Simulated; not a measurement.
Reactions of `C[O][Ge][SH]`.

Program: an electronic-structure code. Geometries: PBE0-D4/def2-TZVP. ΔE: electronic, gas phase. CBS: MP2 limit from def2 TZ/QZ plus the TZ coupled-cluster correction, frozen cores. This one scheme is used for every species. DFT in def2-TZVPP. B3LYP here is the variant with VWN-RPA as its local correlation; programs differ in this. For As, Ge outer-core shells are correlated without core-valence functions, which leaves a few kJ/mol of doubt a bond. Scalar relativity is left out up to krypton. One conformer a species, not always the lowest.

```json
{"reaction": "`C[O][Ge][SH]` + `N[AsH][SiH3]` → `[NH2][Ge][SH]` + `CO[AsH][SiH3]`", "B3LYP-D4 (eV)": "0.05"}
{"reaction": "`C[O][Ge][SH]` + H₂S → `[SH][Ge][SH]` + CH₃OH", "B3LYP-D4 (eV)": "-0.16"}
{"reaction": "`C[O][Ge][SH]` + `C[SiH](N)S` → `C[O][Ge][NH2]` + `C[SiH](S)S`", "B3LYP-D4 (eV)": "0.24"}
{"reaction": "`C[O][Ge][SH]` + CH₃SH → `C[O][Ge][S]C` + H₂S", "B3LYP-D4 (eV)": "-0.03"}
{"reaction": "`C[O][Ge][SH]` + `CS[SiH](O)S` → `C[O][Ge][S]C` + `O[SiH](S)S`", "B3LYP-D4 (eV)": "0.02"}
{"reaction": "`C[O][Ge][SH]` + `C[AsH][SiH3]` → `C[As](C)[SiH3]` + `[OH][Ge][SH]`", "B3LYP-D4 (eV)": "-0.69"}
{"reaction": "`C[O][Ge][SH]` + H₂ → `[SH][GeH]` + CH₃OH", "B3LYP-D4 (eV)": "0.77"}
{"reaction": "`C[O][Ge][SH]` + `CS[Si]N` → `C[S][Ge][SH]` + `CO[Si]N`", "B3LYP-D4 (eV)": "-0.54"}
{"reaction": "`C[O][Ge][SH]` + `[F][GeH2][F]` → `[SH][GeH]` + `C[O][GeH]([F])[F]`", "B3LYP-D4 (eV)": "0.45"}
{"reaction": "`C[O][Ge][SH]` → `[SH][GeH]` + `C=O`", "B3LYP-D4 (eV)": "1.98"}
```

Problem. Give the CCSD(T)/CBS values in the same order. (Best estimate.)

Solution. The calculation gave: 0.02, -0.19, 0.16, -0.04, 0.00, -0.79, 0.73, -0.57, 0.38, 2.03 eV.

Largest T1 diagnostic: 0.015, for `C=O`.

Wall times of runs on species here (2 to 13 atoms): PBE0-D4/def2-TZVPP single point (25 runs), 0.05 to 8 s each; PBE0-D4/def2-TZVP vibrational analysis (21 runs), 0.15 s to 13 min each. They ran on 2 to 4 threads of various AMD EPYC, Arm Neoverse and Intel Xeon processors (where recorded). Some hosts were shared with other jobs. The program was a development build.
